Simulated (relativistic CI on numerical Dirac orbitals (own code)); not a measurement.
Hs XX: computed level list

Method of calculation: Dirac-Coulomb-Breit CI, KLI orbitals optimised for each configuration, model QED, unscaled Slater integrals (own radial code, finite nucleus).

Configurations in the expansion (outside the closed core [Xe] 4f14 5d10): 5f8 6s2 6p, 5f10 6s, 5f8 6s2 7s, 5f8 6s2 8s. The list is cut by size and lacks configurations that can hold low levels.

```
No.  Configuration  Term     J  E (cm⁻¹)   %  Next component (%)  Landé g        jj configuration (%)
  1     5f8 6s2 6p   6F°  11/2       0.0  25              19 8D°    1.393          5f7/2^2 6p1/2 (63)
  2     5f8 6s2 6p   6G°  13/2    8582.5  31              22 4H°    1.289          5f7/2^2 6p1/2 (67)
  3     5f8 6s2 6p   4D°   7/2    8613.0  17              15 6D°    1.392          5f7/2^2 6p1/2 (75)
  4     5f8 6s2 6p   4F°   9/2   14485.6  22              12 4G°    1.251          5f7/2^2 6p1/2 (75)
  5     5f8 6s2 6p   8F°   9/2   22275.5  21              18 8D°    1.466  5f5/2^5 5f7/2^3 6p1/2 (70)
  6     5f8 6s2 6p   4P°   3/2   23624.6  17              15 6D°    1.408          5f7/2^2 6p1/2 (62)
  7     5f8 6s2 6p   6F°   5/2   26541.8  21              17 8G°    1.196          5f7/2^2 6p1/2 (51)
  8     5f8 6s2 6p   6G°  11/2   31197.4  16              12 8F°    1.215  5f5/2^5 5f7/2^3 6p1/2 (55)
  9     5f8 6s2 6p   6D°   5/2   32686.5  24              18 8F°    1.516  5f5/2^5 5f7/2^3 6p1/2 (62)
 10     5f8 6s2 6p   6F°   1/2   36348.9  36              30 8G°   -0.526  5f5/2^5 5f7/2^3 6p1/2 (48)
 11     5f8 6s2 6p   8G°   7/2   36978.7  20              18 6F°    1.215  5f5/2^5 5f7/2^3 6p1/2 (70)
 12     5f8 6s2 6p   4L°  13/2   41980.7  15              14 6G°    1.074  5f5/2^5 5f7/2^3 6p1/2 (64)
 13     5f8 6s2 6p   6F°  11/2   43636.0  18              15 8D°    1.258  5f5/2^5 5f7/2^3 6p1/2 (70)
 14     5f8 6s2 6p   6F°   3/2   44585.0  26              22 8G°    1.131  5f5/2^5 5f7/2^3 6p1/2 (65)
 15     5f8 6s2 6p   6D°   1/2   46040.3  37              22 4P°    2.789  5f5/2^5 5f7/2^3 6p1/2 (53)
 16     5f8 6s2 6p   4I°   9/2   50807.9  17              12 4H°    1.026  5f5/2^5 5f7/2^3 6p1/2 (71)
 17     5f8 6s2 6p   8F°   7/2   51414.7  14              12 6D°    1.239  5f5/2^5 5f7/2^3 6p1/2 (54)
 18     5f8 6s2 6p   4I°  15/2   54329.7  17              15 4K°    1.084  5f5/2^5 5f7/2^3 6p1/2 (93)
 19     5f8 6s2 6p   4L°  19/2   55713.6  25              21 6K°    1.128  5f5/2^5 5f7/2^3 6p1/2 (87)
 20     5f8 6s2 6p   4M°  21/2   56155.2  34              20 2N°    1.099  5f5/2^5 5f7/2^3 6p1/2 (90)
 21     5f8 6s2 6p   4H°  13/2   58134.9  18              14 4I°    1.150  5f5/2^5 5f7/2^3 6p1/2 (88)
 22     5f8 6s2 6p   6P°   7/2   58580.6  17              16 6D°    1.370  5f5/2^4 5f7/2^4 6p1/2 (59)
 23     5f8 6s2 6p   4K°  17/2   59396.5  17              13 4L°    1.095  5f5/2^5 5f7/2^3 6p1/2 (84)
 24     5f8 6s2 6p   4I°  11/2   59466.8  13              12 6I°    1.069  5f5/2^5 5f7/2^3 6p1/2 (79)
 25     5f8 6s2 6p   6G°   9/2   61993.4  14              13 4G°    1.173  5f5/2^5 5f7/2^3 6p1/2 (82)
 26     5f8 6s2 6p   4G°   5/2   64113.8  29              25 6H°    0.725  5f5/2^5 5f7/2^3 6p1/2 (73)
 27     5f8 6s2 6p   4H°   7/2   64489.4  19              13 4G°    0.961  5f5/2^5 5f7/2^3 6p1/2 (74)
 28     5f8 6s2 6p   6D°   3/2   65849.5  23              21 8F°    1.581  5f5/2^4 5f7/2^4 6p1/2 (57)
 29     5f8 6s2 6p   4I°  13/2   65921.2  16              14 4K°    1.047  5f5/2^5 5f7/2^3 6p1/2 (78)
 30     5f8 6s2 6p   4F°   9/2   66314.2  16              14 4G°    1.242  5f5/2^5 5f7/2^3 6p1/2 (45)
```

Energies count from the lowest computed level; ° marks odd parity. Filled j subshells are mostly left out of the jj labels.

The mean weight of the leading LS term, summed over parents, in these 30 levels is 21 %, and that of the leading jj configuration (from the same eigenvectors) 69 %, so jj coupling describes them better and the LS labels are nominal.

At this charge energies of transitions that change n are usually good to better than 1 %, and those within a shell (Δn = 0) to a few per cent. Terms inside the open d or f shell come out 10 to 20 % too wide with unscaled integrals.

LS names give the leading component of a level, which can be under half, so a name can repeat, a term be missing and a line seem to break the LS rules.

The calculation behind this took 1.6 s (wall time) on one thread (processor not recorded).
